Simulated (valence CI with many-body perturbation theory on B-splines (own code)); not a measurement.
**Sensitivity of CI+MBPT for Re³⁶⁺**

Calculated by configuration interaction combined with many-body perturbation theory (CI+MBPT): three valence electrons over a frozen Dirac-Fock core [Kr], radial functions for each j: 6 s, 6 p, 5 d, 5 f, 1 g, with the one-electron correlation potential Σ1, the two-electron term Σ2, the three-electron term Σ3, Breit, model QED; selected CI, second order for the rest, scaled by the run's own slope (own B-spline code, finite nucleus).

The last digits are not significant, and no measured levels were compared; by estimate large intervals hold to a few tenths of a per cent, small ones and those within an open d or f shell to about a per cent. Only levels of the ground parity were solved; by the run's estimate the other parity begins above the list, which can be wrong where configurations are misplaced.

The reference run has the lowest level (4d3/2^3) J=3/2 and an ionisation energy of 1584.84 eV. Its largest variational space holds 2421 state functions.

Levels are named by their leading jj configuration (3d3/2^4 stands for four electrons in 3d with j = 3/2), which in mixed levels can hold well under half, so a name can repeat and another be missing. Letters in brackets count levels of one name in rising energy.

Changed runs:
A. scale of Σ1 1 → 0.9
B. QED terms on → off
C. Breit term on → off; scale of Σ2 1 → 0.5
D. correlating orbitals by l 3 3 3 3 1 → 0 0 0 0 0 (bad on purpose)

Excitation energies of the reference run in cm⁻¹, and shifts in cm⁻¹:

| Level | Reference | A | B | C | D |
| --- | --- | --- | --- | --- | --- |
| (4d3/2^2 4d5/2) J=5/2 [a] | 131987 | -73 | -421 | +3189 | -562 |
| (4d3/2^2 4d5/2) J=3/2 | 151731 | -71 | -407 | +3333 | -20 |
| (4d3/2^2 4d5/2) J=7/2 | 163855 | -76 | -434 | +4807 | -38 |
| (4d3/2^2 4d5/2) J=9/2 | 166639 | -75 | -419 | +5562 | +129 |
| (4d3/2^2 4d5/2) J=1/2 | 168108 | -73 | -415 | +3763 | +256 |
| (4d3/2^2 4d5/2) J=5/2 [b] | 234490 | -80 | -460 | +4510 | +913 |
| (4d3/2 4d5/2^2) J=7/2 [a] | 293979 | -145 | -832 | +6684 | -369 |
| (4d3/2 4d5/2^2) J=9/2 | 308166 | -148 | -848 | +7899 | -243 |
| (4d3/2 4d5/2^2) J=3/2 [a] | 322161 | -146 | -839 | +6030 | +105 |
| (4d3/2 4d5/2^2) J=1/2 | 331337 | -146 | -843 | +6485 | +473 |
| (4d3/2 4d5/2^2) J=5/2 [a] | 337718 | -142 | -812 | +7311 | +432 |
| (4d3/2 4d5/2^2) J=11/2 | 339311 | -149 | -844 | +9609 | +371 |
| Ionisation energy (eV) | 1584.84 | -0.28 | -0.10 | +0.20 | -0.12 |

Timing: 5 timed runs behind this took 32 to 50 s of wall time each (median 50 s), on one thread of Arm Neoverse N1. The hosts were shared with other jobs, which can slow a run.
